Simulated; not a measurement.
Question: Numerical settings for the californium ion Cf+, [Rn] 5f10 7s1. All-electron calculation, scalar-relativistic Kohn-Sham, PBE, spin-polarised, spherical densities, finite nucleus; open shells are filled with parallel spins first (spin-orbit coupling, left out, can overturn this in heavy ions); Fermi nuclear charge, rms radius 5.84 fm (estimated from 0.836 A^(1/3) + 0.57 fm). Program: a radial shooting solver on a logarithmic mesh with Libxc functionals. The defaults (mesh step 0.008 in ln r, mesh end at 40 bohr or more with all orbitals vanishing there, Anderson mixing 0.5 over 9 steps, residual threshold near 1e-9 with the energy settled to 1e-9 hartree or 1e-11 of itself, here a cap of 58 iterations) give E = -32912.804 hartree and 5f at -9.350 eV in 16 iterations. Run on one thread of a shared host, so times are rough (Arm Neoverse V2): 0.35 s of CPU time, 0.35 s wall, 16 iterations on 2398 mesh points. One setting is changed at a time: mesh step in ln r 0.08; mesh step in ln r 0.2; mesh step in ln r 0.003; mesh end (bohr) 8; mesh end (bohr) 3; residual threshold 0.001; residual threshold 1e-13; mixing 0.05; linear mixing, mixing 0.2; linear mixing, mixing 0.5; mixing history 3; iteration cap 5. Which runs fail to converge, and which converge to a wrong energy?

Answer: Not converged within the cap: mesh step in ln r 0.08; mesh step in ln r 0.2; linear mixing, mixing 0.2; iteration cap 5. Settled on a wrong energy, with an occupied level pushed above zero by the early mesh end: mesh end (bohr) 3 (+2.13 hartree). Apart from these: settings that end as converged yet miss the energy by more than 1 mhartree: mesh end (bohr) 8 (+0.00255 hartree).
